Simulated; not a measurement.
C2H3NSi, SMILES `[C-]#[N+][C][SiH3]` (excited singlet) (charge 0, multiplicity 1). This singlet is an excited state, 0.57 eV above the relaxed triplet at the level B3LYP/cc-pVTZ // PBE0-D3(BJ)/def2-TZVP.

Level of theory: frozen-core CCSD(T)/cc-pVTZ // PBE0-D3(BJ)/def2-TZVP.

Input:
```yaml
crystal:
  periodic: [false, false, false]
  atoms:
    - { symbol: C, position_ang: [2.85552, -0.031615, -0.219863] }
    - { symbol: N, position_ang: [1.7338, -0.356733, 0.072913] }
    - { symbol: C, position_ang: [0.581118, -0.792608, 0.434543] }
    - { symbol: Si, position_ang: [-0.978496, 0.160436, -0.016128] }
    - { symbol: H, position_ang: [-1.608621, 0.434451, 1.299321] }
    - { symbol: H, position_ang: [-1.78235, -0.829436, -0.775416] }
    - { symbol: H, position_ang: [-0.80097, 1.415504, -0.795371] }
basis:
  gaussian: { orbitals: cc-pVTZ }
correlation:
  method: ccsd_t
```

Output:

```
Functional definition: HF
971 factors; integrals over basis functions are off by at most 8.6e-4 eV
mean field evaluation 1: about -11447.1639 eV, gradient 2.2e1 eV
mean field evaluation 2: about -11447.4121 eV, gradient 2.2e1 eV
mean field evaluation 4: about -11449.3682 eV, gradient 4.7e0 eV
mean field evaluation 8: about -11449.4450 eV, gradient 4.3e-1 eV
mean field evaluation 16: about -11449.4462 eV, gradient 1.7e-6 eV
mean field evaluation 32: about -11447.1899 eV, gradient 2.4e-1 eV
mean field -11449.44624648 eV, -420.7593888448 hartree, gradient 1.7e-6 eV, S^2 0.000000; 1 other end points of the search recorded, 0 dependent functions left out; unrestricted orbitals would lower it
mean field evaluation 64: about -11449.4159 eV, gradient 8.7e0 eV
determinant -11449.44624648 eV, -420.7593888448 hartree, with singles and doubles -11466.39614799 eV, -421.3822862363 hartree
determinant -11447.19050779 eV, -420.6764919768 hartree, with singles and doubles -11464.44482039 eV, -421.3105762694 hartree
8 core orbitals not correlated
reference -11449.44624648 eV, -420.7593888448 hartree; 10, 10 occupied and 148, 148 virtual orbitals, 971 factors
second order -15.65949381 eV of doubles, -0.00000000 eV of singles
cycle   1  -16.67567912 eV  change    -1.2e0 eV  update   2.6e-2
cycle   2  -16.71932748 eV  change   -4.4e-2 eV  update   6.0e-3
cycle   3  -16.71314870 eV  change    6.2e-3 eV  update   2.7e-3
cycle   4  -16.71646295 eV  change   -3.3e-3 eV  update   1.1e-3
cycle   5  -16.71701035 eV  change   -5.5e-4 eV  update   5.8e-4
cycle   6  -16.71699270 eV  change    1.8e-5 eV  update   2.4e-4
cycle   7  -16.71725094 eV  change   -2.6e-4 eV  update   1.1e-4
cycle   8  -16.71732378 eV  change   -7.3e-5 eV  update   4.2e-5
cycle   9  -16.71730809 eV  change    1.6e-5 eV  update   1.8e-5
perturbative correction -0.86361218 eV, -0.0317371624 hartree
Total energy: -11467.02716676 eV, -421.4054757481 hartree
```
